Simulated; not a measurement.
Reactions of C$_{2}$H$_{5}$AlF$_{2}$, SMILES `C[CH2][Al]([F])[F]`.

Isolated molecules relaxed with PBE0-D4/def2-TZVP; ΔE leaves out vibrations. CCSD(T)/CBS is the MP2 limit (def2-TZVPP, def2-QZVPP) plus CCSD(T) − MP2 in def2-TZVPP, frozen cores. This one scheme is used for every species. Functionals use def2-TZVPP. def2 core potentials past Kr. For In, Sb, Se outer-core shells are correlated without core-valence functions, which leaves a few kJ/mol of doubt a bond. Scalar relativity is left out up to krypton. Each species was taken in one conformer, which may not be the lowest.

```
                                                                                                                                             reaction  r2SCAN-D4 (eV)  B2PLYP (eV)  ωB97X-V (eV)  CCSD(T)/CBS(def2) (eV)
                                                                                      `C[CH2][Al]([F])[F]` + `N=C=O` → `O=C=[N][Al]([F])[F]` + ethane           -1.46        -1.51         -1.45                   -1.47
                                                                                       `C[CH2][Al]([F])[F]` + `C[SeH]` → `C[Se][Al]([F])[F]` + ethane           -1.25        -1.21         -1.19                   -1.24
                                                                             `C[CH2][Al]([F])[F]` + `[SH][InH2]` → `C[S][InH2]` + `[CH3][Al]([F])[F]`            0.02         0.03          0.05                    0.02
                                                                                           `C[CH2][Al]([F])[F]` + CH₃SH → `C[S][Al]([F])[F]` + ethane           -1.17        -1.13         -1.11                   -1.14
                                                                                 `C[CH2][Al]([F])[F]` + `C=C(C)CCC` → `C=C(C)C(CC)CC` + `[F][AlH][F]`            0.33         0.37          0.26                    0.25
                                                                                             `C[CH2][Al]([F])[F]` + HCl → `[F][Al]([F])[Cl]` + ethane           -1.67        -1.66         -1.62                   -1.64
                                                                                      `C[CH2][Al]([F])[F]` + stibine → `C[CH2][SbH2]` + `[F][AlH][F]`            0.28         0.23          0.24                    0.16
`C[CH2][Al]([F])[F]` + `[OH][Al-]1([F])[O]C(C(F)(F)F)=CC(C(F)(F)F)=[O+]1` → `FC(F)(F)C1=CC(C(F)(F)F)=[O+][Al-]([F])([F])[O]1` + `C[CH2][Al]([OH])[F]`            0.00         0.01          0.01                    0.02
                                                                                    `C[CH2][Al]([F])[F]` + `C1CSC1` → `CC1CCS1` + `[CH3][Al]([F])[F]`           -0.35        -0.32         -0.32                   -0.34
```

Largest T1 diagnostic: 0.018, for `N=C=O`.

Wall-clock times of runs on species here (2 to 24 atoms): PBE0-D4/def2-TZVPP single point (23 runs), 0.2 to 7.5 s each on 2 to 11 threads, plus one NVIDIA H100 GPU for 4 of the runs; wB97X-V/def2-TZVPP single point (23 runs), 0.6 to 19 s each on 2 to 11 threads, plus one NVIDIA H100 GPU for 4 of the runs; MP2/def2-QZVPP single point (14 runs), 5.5 to 50 s each on 2 to 11 threads, plus one NVIDIA H100 GPU for 4 of the runs; PBE0-D4/def2-TZVP vibrational analysis (18 runs), 1.5 s to 4.4 min each on 2 to 4 threads. They ran on various AMD EPYC, Arm Neoverse and Intel Xeon processors (where recorded). Some hosts and some GPUs were shared with other jobs. The program was a development build.
